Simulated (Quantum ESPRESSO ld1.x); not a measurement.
Species: the thorium ion Th16+. Configuration: [Xe] 4f14 5d4 6s2 (not the ground configuration). All-electron calculation, scalar-relativistic Kohn-Sham, LDA (Slater exchange, VWN5 correlation), spin-polarised, spherical densities, point nucleus; open shells are filled with parallel spins first. Program: ld1.x of Quantum ESPRESSO 7.5.

Radial electron density D(r) = 4 pi r^2 rho(r):

```
   r/bohr * D(r) (the largest magnitude, 175, reaches the edge; | marks zero)
 0.002654 |                   *
 0.003511 |                         *
 0.004646 |                               *
 0.006196 |                                     *
 0.008198 |                                       *
  0.01093 |                                       *
  0.01447 |                                    *
  0.01914 |                                   *
  0.02553 |                                        *
  0.03378 |                                                 *
  0.04506 |                                                      *
  0.05962 |                                                *
  0.07888 |                                          *
   0.1052 |                                                 *
   0.1392 |                                                 *
   0.1857 |                                  *
   0.2457 |                                *
    0.325 |                                   *
   0.4335 |                      *
   0.5736 |           *
   0.7651 |       *
    1.012 |   *
    1.339 |*
    1.786 *
    2.364 *
    3.152 *
```

D(r) has 4 maxima, at r = 0.00895, 0.0436, 0.122, 0.302 bohr, and minima at 0.0178, 0.0770, 0.218 bohr, inside which lie 1.84, 10.83, 30.24 electrons.

The run behind this took 1.4 s of wall time on one thread (processor not recorded).
